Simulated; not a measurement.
A set of 12 reactions (redistribution), with CCSD(T)/CBS values in kJ/mol:

| reaction | ΔE |
| --- | --- |
| `C=N[SiH2]S` + `C[N](C)[InH2]` → `CN(C)[SiH2]S` + `C=[N][InH2]` | 8.8 |
| `[CH3][Sb]([CH3])[OH]` + `[F][AlH][SeH]` → `[CH3][SbH][OH]` + `C[Se][AlH][F]` | 50.6 |
| `P[SiH2]CCl` + `CO[SiH2]S` → `CO[SiH2]P` + `S[SiH2]CCl` | 3.2 |
| `CCB(N)N` + `N=C[SeH]` → `NBN` + `CC[Se]C=N` | 16.6 |
| `B[CH2][Al]([CH3])[CH3]` + `C=CBCl` → `BBC=C` + `[CH3][Al]([CH3])[CH2]Cl` | 215.2 |
| `C=[CH][In]([Cl])[Cl]` + `NC([SiH3])=S` → `[NH2][In]([Cl])[Cl]` + `C=CC([SiH3])=S` | 10.4 |
| `[F][Zr]([F])([F])[I]` + `C[N](C)[GaH2]` → `C[N](C)[Zr]([F])([F])[I]` + `[F][GaH2]` | 45.4 |
| `O[Si](O)(O)[TeH]` + `C=CS[SiH3]` → `C=CS[Si](O)(O)O` + `[SiH3][TeH]` | -10.8 |
| `[SiH3][GeH2][CH2]S` + `BC[SiH2]CC` → `B[CH2][GeH2][SiH3]` + `CC[SiH2]CS` | -1.0 |
| `N[SiH](F)[SiH2]O` + `O[SiH](O)N[SiH2]F` → `O[SiH2]N[SiH](O)O` + `N[SiH](F)[SiH2]F` | -0.9 |
| `[SiH3][O][Al]([SH])[Cl]` + `O[SiH](O)Br` → `[OH][Al]([SH])[Cl]` + `O[SiH](Br)O[SiH3]` | 2.5 |
| `CBC[SiH2]O` + `B[NH][AlH2]` → `O[SiH2][NH][AlH2]` + `BCBC` | 54.8 |

Computed with an electronic-structure code on PBE0-D4/def2-TZVP structures; ΔE is electronic, products minus reactants. CCSD(T)/CBS adds triple-zeta CCSD(T) − MP2 to the extrapolated MP2 energy (def2 sets, frozen cores). This one scheme is used for every species. DFT in def2-TZVPP. B3LYP here is the variant with VWN-RPA as its local correlation; programs differ in this. def2 core potentials past Kr. For Br, Ga, Ge, I, In, Sb, Se, Te, Zr outer-core shells are correlated without core-valence functions, which leaves a few kJ/mol of doubt a bond. Scalar relativity is left out up to krypton. Each species was taken in one conformer, which may not be the lowest. Close contacts that the SMILES don't draw, and that count in the energies: Cl···Al 2.50 Å in `[CH3][Al]([CH3])[CH2]Cl`.

Q: Give the mean, mean absolute and largest difference (level minus CCSD(T)/CBS, kJ/mol) for: PBE0-D4, ωB97X-V, B2PLYP, r2SCAN, PBE0, B3LYP, HF/def2-TZVPP, SCS-MP2/def2-TZVPP, CCSD/def2-TZVPP, CCSD(T)/def2-TZVPP, HF/def2-QZVPP, MP2/def2-QZVPP, HF/CBS(def2), MP2/CBS(def2). (An estimate is asked.)

A: Computed: 
| level | mean | mean absolute | largest |
| --- | --- | --- | --- |
| PBE0-D4 | 0.6 | 3.6 | 17.1 |
| ωB97X-V | 0.5 | 3.8 | 14.3 |
| B2PLYP | 0.8 | 2.6 | 9.3 |
| r2SCAN | 1.2 | 2.9 | 16.2 |
| PBE0 | 1.5 | 3.8 | 18.3 |
| B3LYP | 1.4 | 4.1 | 14.9 |
| HF/def2-TZVPP | 0.6 | 6.8 | 15.7 |
| SCS-MP2/def2-TZVPP | -0.5 | 2.5 | -8.8 |
| CCSD/def2-TZVPP | 0.1 | 2.2 | 5.2 |
| CCSD(T)/def2-TZVPP | -0.3 | 1.9 | -4.7 |
| HF/def2-QZVPP | 0.6 | 6.8 | 15.5 |
| MP2/def2-QZVPP | 0.5 | 2.4 | 12.5 |
| HF/CBS(def2) | 0.6 | 6.8 | 15.5 |
| MP2/CBS(def2) | 0.6 | 2.4 | 11.6 |

The largest T1 diagnostic in the set is 0.018, for `NC([SiH3])=S` (customary mark 0.02).

CCSD(T)/CBS is a level of theory with its own doubt, and the functionals carry their triple-zeta basis error, so these figures describe this set and don't rank the functionals.

Wall-clock times of runs on species here (4 to 16 atoms): PBE0-D4/def2-TZVPP single point (48 runs), 1.4 to 14 s each on 2 to 4 threads, plus one NVIDIA H100 GPU for 5 of the runs; wB97X-V/def2-TZVPP single point (48 runs), 3 to 16 s each on 2 to 4 threads, plus one NVIDIA H100 GPU for 5 of the runs; CCSD(T)/def2-QZVPP single point (2 runs), 7 to 14 s each on one NVIDIA H100 GPU, with 2 threads; PBE0-D4/def2-TZVP relaxation (48 runs), 9 s to 4.5 min each on 2 to 4 threads, plus one NVIDIA H100 GPU for 7 of the runs; CCSD(T)/def2-TZVPP single point (48 runs), 2 s to 21 min each on 2 to 4 threads, plus one NVIDIA H100 GPU for 8 of the runs; PBE0-D4/def2-TZVP vibrational analysis (33 runs), 27 s to 4.1 min each on 2 to 4 threads, plus one NVIDIA H100 GPU for 3 of the runs. They ran on various AMD EPYC, Arm Neoverse and Intel Xeon processors (where recorded). Some hosts and some GPUs were shared, and the program was a development build.
